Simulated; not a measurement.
Reactions of C₃H₉NS, SMILES `CNCSC`.

Program: an electronic-structure code. Geometries: PBE0-D4/def2-TZVP. ΔE: electronic, gas phase. CCSD(T)/CBS is the MP2 limit (def2-TZVPP, def2-QZVPP) plus CCSD(T) − MP2 in def2-TZVPP, frozen cores. This one scheme is used for every species. def2 core potentials past Kr. For Sn outer-core shells are correlated without core-valence functions, which leaves a few kJ/mol of doubt a bond. Scalar relativity is left out up to krypton. One conformer a species, not always the lowest.

(1) Order these by ΔE at CCSD(T)/CBS, lowest first. (An estimate is asked.)
A. `CNCSC` + H–F → `CNCF` + CH₃SH
B. `CNCSC` + `C[O][Zn][OH]` → `C[O][Zn][O]C` + `CNCS`
C. `CNCSC` + `[OH][SnH2][F]` → `C[O][SnH2][F]` + `CNCS`
D. `CNCSC` + CH₃OH → `COCSC` + CH₃NH₂
E. `CNCSC` + `[OH][Sn]([OH])([F])[Cl]` → `C[O][Sn]([OH])([F])[Cl]` + `CSCN`

Largest T1 diagnostic: 0.017, for `C[O][Zn][OH]`.

## Answers

(1) D (+4.0 kJ/mol), A (+15.5 kJ/mol), E (+24.3 kJ/mol), C (+61.7 kJ/mol), B (+71.5 kJ/mol).

Wall-clock times of runs on species here: PBE0-D4/def2-TZVP vibrational analysis (13 runs), 1.2 s to 3.2 min each. They ran on 2 to 4 threads of various AMD EPYC, Arm Neoverse and Intel Xeon processors (where recorded). Some shared hosts; development build.
